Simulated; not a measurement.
C2H6N, charge -1, singlet, geometry from GFN2-xTB (a state made from the parent by changing its charge) (a gas-phase anion, which may not be bound at this level); BLYP/def2-TZVP.

Input for the program:
Input:
```yaml
crystal:
  periodic: [false, false, false]
  atoms:
    - {symbol: C, position_ang: [-1.21637720, 0.28867341, 0.05374961]}
    - {symbol: C, position_ang: [0.17697552, -0.44013823, -0.25456409]}
    - {symbol: N, position_ang: [1.33614369, 0.19038411, 0.11842677]}
    - {symbol: H, position_ang: [-2.06534563, -0.27840227, -0.34298941]}
    - {symbol: H, position_ang: [-1.21392740, 1.28328319, -0.39237420]}
    - {symbol: H, position_ang: [-1.34323106, 0.39743753, 1.13216679]}
    - {symbol: H, position_ang: [-0.02424390, -1.51987389, 0.18007200]}
    - {symbol: H, position_ang: [0.19321043, -0.58669667, -1.35435427]}
    - {symbol: H, position_ang: [1.33694191, 0.28035220, 1.15337858]}
basis:
  gaussian:
    orbitals: def2-TZVP
    point_charges:
      - {charge: -1.0, position_ang: [2.4540, -1.1868, -3.9975]}
hamiltonian:
  xc: blyp
total_charge: -1
```

It wrote (shortened):

```
Functional definition: BLYP
779 factors; their error is unknown
mean field evaluation 1: about -3648.9996 eV, gradient 5.8e1 eV
mean field evaluation 2: about -3557.3378 eV, gradient 1.6e2 eV
mean field evaluation 4: about -3656.4526 eV, gradient 1.6e1 eV
mean field evaluation 8: about -3657.0039 eV, gradient 1.4e-1 eV
mean field evaluation 16: about -3656.9739 eV, gradient 4.2e-4 eV
mean field -3656.97390171 eV, -134.3913121018 hartree, gradient 3.7e-5 eV, S^2 0.000000; 0 other end points of the search recorded, 0 dependent functions left out
reference -3656.97425474 eV, -134.3913250755 hartree; 13, 13 occupied and 116, 116 virtual orbitals, 779 factors
Total energy: -3656.97425474 eV, -134.3913250755 hartree
```
